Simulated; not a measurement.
Ts I, configuration [Rn] 5f14 6d9.5 7s2 7p5 6f0.5 (fractional occupations, a model configuration).

Calculated with a radial shooting solver on a logarithmic mesh with Libxc functionals: Dirac Kohn-Sham, PBE, spin-unpolarised, spherical densities, finite nucleus; open shells fill j = l - 1/2 first; Fermi nuclear charge, rms radius 6.13 fm (estimated from 0.836 A^(1/3) + 0.57 fm).

Energy parts (eV):
| part | energy |
|---|---|
| total | -1456521.82 |
| kinetic | 2198594.07 |
| electron-nucleus | -4142873.54 |
| Hartree | 508733.59 |
| exchange-correlation | -20975.95 |

Orbitals (lengths in bohr, moments of r in powers of bohr; <r^-3> diverges for s and p1/2; r(90%) holds 90 % of the orbital's charge):
orbital  occ.  eigenvalue (eV)  r(90%)      <r^-3>
1s1/2       2        -216205.7  0.0173           -
2s1/2       2        -44945.66  0.0600           -
2p1/2       2        -44037.70  0.0499           -
2p3/2       4        -30011.35  0.0692       88080
3s1/2       2        -12182.52   0.147           -
3p1/2       2        -11688.98   0.139           -
3p3/2       4        -8270.704   0.174       24490
3d3/2       4        -7449.738   0.154        4451
3d5/2       6        -6901.990   0.162        2836
4s1/2       2        -3571.399   0.304           -
4p1/2       2        -3318.027   0.300           -
4p3/2       4        -2329.491   0.364        7337
4d3/2       4        -1925.854   0.359        1316
4d5/2       6        -1774.807   0.375       805.4
4f5/2       6        -1247.125   0.355       222.3
4f7/2       8        -1202.040   0.362       199.3
5s1/2       2        -979.8104   0.584           -
5p1/2       2        -862.0588   0.594           -
5p3/2       4        -569.7776   0.717        2166
5d3/2       4        -395.8153   0.763       356.8
5d5/2       6        -355.9091   0.798       213.7
6s1/2       2        -208.0448    1.15           -
6p1/2       2        -162.3399    1.22           -
5f5/2       6        -147.6212   0.923       46.53
5f7/2       8        -138.4718   0.945       41.07
6p3/2       4         -93.8162    1.53       480.0
6d3/2       4         -38.6620    1.89       58.51
6d5/2     5.5         -32.3215    2.02       33.31
7s1/2       2         -27.8928    2.66           -
7p1/2       2         -16.1739    3.14           -
7p3/2       3          -7.7597    4.39       49.94
6f5/2     0.5          -0.2830    35.5  0.00008994

The highest occupied level is 6f5/2 at -0.283 eV. The density falls to 0.001 e/bohr^3 at r = 4.69 bohr.

Empty levels of this run are not shown, since the potential may be unsettled where no density lies.

The run behind this took 0.69 s of wall time on one thread (processor not recorded).
